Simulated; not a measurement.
Isolated molecules relaxed with PBE0-D4/def2-TZVP; ΔE leaves out vibrations. CCSD(T)/CBS is the MP2 limit (def2-TZVPP, def2-QZVPP) plus CCSD(T) − MP2 in def2-TZVPP, frozen cores. Functionals use def2-TZVPP. HSE06 is defined as in plane-wave codes. Each species was taken in one conformer, which may not be the lowest.

Reaction (ligand exchange at the Si–O bond): `F[SiH2]O[SiH2]F` + `CN[SiH2]O` → `CN([SiH2]O)[SiH2]F` + `O[SiH2]F`

Task: Is it downhill or uphill in electronic energy at CCSD(T)/CBS, and by how much? (Best estimate.)

Result: the program gave: Uphill: ΔE = +47.0 kJ/mol.

Task: What do these levels give: PBE0-D4, PBE-QIDH, PBE, PBE0, HSE06, HF/CBS(def2)? (Best estimate.)

Result: The calculation gave: PBE0-D4 43.8, PBE-QIDH 47.3, PBE 44.2, PBE0 47.8, HSE06 47.5, HF/CBS(def2) 73.0 kJ/mol.

Largest T1 diagnostic among the species: 0.012.

In def2-TZVPP, CCSD(T) changes the Hartree–Fock value by −24.8 kJ/mol (the triples alone add −4.2 kJ/mol) and MP2 changes it by −26.4 kJ/mol. Leaving LDA and LC-ωPBE aside and taking each functional with its dispersion term where it has one, the values, not all of them listed here, spread over 18.7 kJ/mol, from revPBE-D4 to BHLYP-D4. LDA lies −6.4 kJ/mol from PBE without D4.

Wall times of runs on species here: PBE0-D4/def2-TZVP vibrational analysis (4 runs), 38 s to 2.9 min each. They ran on 2 to 4 threads of Arm Neoverse V2 (where recorded), plus one NVIDIA H100 GPU for one of the runs. Some shared hosts and GPUs; development build.
